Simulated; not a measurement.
Results of a calculation; reference values are marked as such.
All-electron atom: Hs+ in [Rn] 5f14 6d5 7s2. Level of theory: scalar-relativistic Kohn-Sham, PBE, spin-polarised, spherical densities, finite nucleus; open shells are filled with parallel spins first (spin-orbit coupling, left out, can overturn this in heavy ions); Fermi nuclear charge, rms radius 5.97 fm (estimated from 0.836 A^(1/3) + 0.57 fm) (a radial shooting solver on a logarithmic mesh with Libxc functionals).

Normalised radial functions P(r) = r R(r), r in bohr:

r	7s up	6d up	7s down
0.002579	0.0648	0.0002	0.0606
0.004135	0.0646	0.0008	0.0605
0.006576	0.0480	0.0026	0.0449
0.01054	0.0059	0.0083	0.0055
0.01677	-0.0555	0.0243	-0.0519
0.02688	-0.0944	0.0640	-0.0884
0.04275	-0.0331	0.1336	-0.0310
0.06854	0.1090	0.1868	0.1020
0.109	0.0681	0.0751	0.0637
0.1748	-0.1688	-0.2058	-0.1581
0.278	0.0307	-0.1380	0.0289
0.4456	0.2122	0.3348	0.1982
0.7087	-0.3034	0.1233	-0.2843
1.136	-0.1096	-0.6142	-0.0967
1.807	0.6268	-0.7786	0.5953
2.897	0.6253	-0.4122	0.6296
4.608	0.1965	-0.0991	0.2313
7.387	0.0160	-0.0074	0.0246

7s up: eigenvalue -16.552 eV, 6 radial nodes at r = 0.0111, 0.0479, 0.124, 0.269, 0.551, 1.21 bohr, <r> = 2.56 bohr, 90 % of the charge inside 3.69 bohr. 6d up: eigenvalue -15.235 eV, 3 radial nodes at r = 0.124, 0.320, 0.768 bohr, <r> = 1.94 bohr, 90 % of the charge inside 2.93 bohr. 7s down: eigenvalue -14.176 eV, 6 radial nodes at r = 0.0111, 0.0479, 0.124, 0.269, 0.550, 1.21 bohr, <r> = 2.67 bohr, 90 % of the charge inside 3.89 bohr.

Run time: the calculation behind this took 0.46 s of wall time on one thread (processor not recorded).
